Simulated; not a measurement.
All-electron atom: neutral copernicium in [Rn] 5f14 6d9 7s2 7p1 (a chosen configuration; the ground configuration is not known). Method: scalar-relativistic Kohn-Sham, PBE, spin-polarised, spherical densities, point nucleus; open shells are filled with parallel spins first (spin-orbit coupling, left out, can overturn this in heavy ions); computed with a radial shooting solver on a logarithmic mesh with Libxc functionals.

Unscreened Slater integrals over Kohn-Sham orbitals (cm^-1). They are taken over the spin-up orbitals.

integral    value
F0(7p,7p)   48820
F2(7p,7p)   25346
F0(7p,6d)   61914
F2(7p,6d)   18780
G1(7p,6d)  9179.1
G3(7p,6d)  6876.5
F0(7p,7s)   59207
G1(7p,7s)   25458
F0(7p,6p)   63747
F2(7p,6p)   12044
G0(7p,6p)  1645.8
G2(7p,6p)  2273.7
F0(6d,6d)  117270
F2(6d,6d)   61851
F4(6d,6d)   41282
F0(6d,7s)   95357
G2(6d,7s)   33687
F0(6d,6p)  135710
F2(6d,6p)   66014
G1(6d,6p)   73676
G3(6d,6p)   46415
F0(7s,7s)   84390
F0(7s,6p)  102950
G1(7s,6p)   11989
F0(6p,6p)  169560
F2(6p,6p)   92956

Derived for the open shells (J is the average intra-shell exchange parameter used in DFT+U). 6d: Racah B = F2/49 - 5 F4/441 = 794.2 cm^-1, C = 35 F4/441 = 3276 cm^-1, C/B = 4.13, F4/F2 = 0.667, J = (F2 + F4)/14 = 7367 cm^-1. 7p: J = F2/5 = 5069 cm^-1.

Cost: the run behind this took 0.35 s of wall time on one thread (processor not recorded).
